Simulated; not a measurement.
All-electron atom: Ta2+ in [Kr] 4d10 4f14 5s1 5p6 5d4 (not the ground configuration).

Method: scalar-relativistic Kohn-Sham, exchange-only r2SCAN, spin-polarised, spherical densities, finite nucleus; open shells are filled with parallel spins first (spin-orbit coupling, left out, can overturn this in heavy ions); meta-GGA in the generalised Kohn-Sham scheme; Fermi nuclear charge, rms radius 5.3507 fm; computed with a radial shooting solver on a logarithmic mesh with Libxc functionals.

Energy parts (hartree):
| part | energy |
|---|---|
| total | -15596.2902 |
| kinetic | 17135.3188 |
| electron-nucleus | -38474.2765 |
| Hartree | 6053.4529 |
| exchange | -310.7855 |

Orbitals (lengths in bohr, moments of r in powers of bohr; r(max) is where P^2 peaks):
1s up: occ. 1; eigenvalue (hartree) -2479.052; r(max) 0.01168
1s down: occ. 1; eigenvalue (hartree) -2479.047; r(max) 0.01168
2s up: occ. 1; eigenvalue (hartree) -427.4655; r(max) 0.06683
2s down: occ. 1; eigenvalue (hartree) -427.4523; r(max) 0.06683
2p up: occ. 3; eigenvalue (hartree) -374.6094; r(max) 0.05477
2p down: occ. 3; eigenvalue (hartree) -374.5984; r(max) 0.05477
3s up: occ. 1; eigenvalue (hartree) -98.81048; r(max) 0.1885
3s down: occ. 1; eigenvalue (hartree) -98.80855; r(max) 0.1885
3p up: occ. 3; eigenvalue (hartree) -83.00849; r(max) 0.1864
3p down: occ. 3; eigenvalue (hartree) -83.00539; r(max) 0.1864
3d up: occ. 5; eigenvalue (hartree) -64.53395; r(max) 0.1521
3d down: occ. 5; eigenvalue (hartree) -64.52584; r(max) 0.1521
4s up: occ. 1; eigenvalue (hartree) -20.91790; r(max) 0.4290
4s down: occ. 1; eigenvalue (hartree) -20.90273; r(max) 0.4292
4p up: occ. 3; eigenvalue (hartree) -15.70643; r(max) 0.4496
4p down: occ. 3; eigenvalue (hartree) -15.69164; r(max) 0.4497
4d up: occ. 5; eigenvalue (hartree) -8.99551; r(max) 0.4617
4d down: occ. 5; eigenvalue (hartree) -8.97564; r(max) 0.4619
4f up: occ. 7; eigenvalue (hartree) -1.59197; r(max) 0.4431
4f down: occ. 7; eigenvalue (hartree) -1.55052; r(max) 0.4424
5s up: occ. 1; eigenvalue (hartree) -3.44672; r(max) 0.9907
5s down: occ. 0; eigenvalue (hartree) -3.27721; r(max) 0.9848
5p up: occ. 3; eigenvalue (hartree) -2.18391; r(max) 1.123
5p down: occ. 3; eigenvalue (hartree) -1.99654; r(max) 1.114
5d up: occ. 4; eigenvalue (hartree) -0.74674; r(max) 1.501
5d down: occ. 0; eigenvalue (hartree) -0.55078; r(max) 1.480

The highest occupied level is 5d up at -20.320 eV. The configuration is held as typed, so some empty levels lie below it. The electron density at the nucleus is 1.393e+06 e/bohr^3 (large components only). The density falls to 0.001 e/bohr^3 at r = 3.73 bohr. Summed over all electrons, <r^2> = 42.19 bohr^2, which gives a Langevin (diamagnetic) susceptibility term of -33.4 x 10^-6 cm^3/mol.

The run behind this took 0.27 s on one thread of Intel Xeon Platinum 8488C. The host was shared with other jobs.
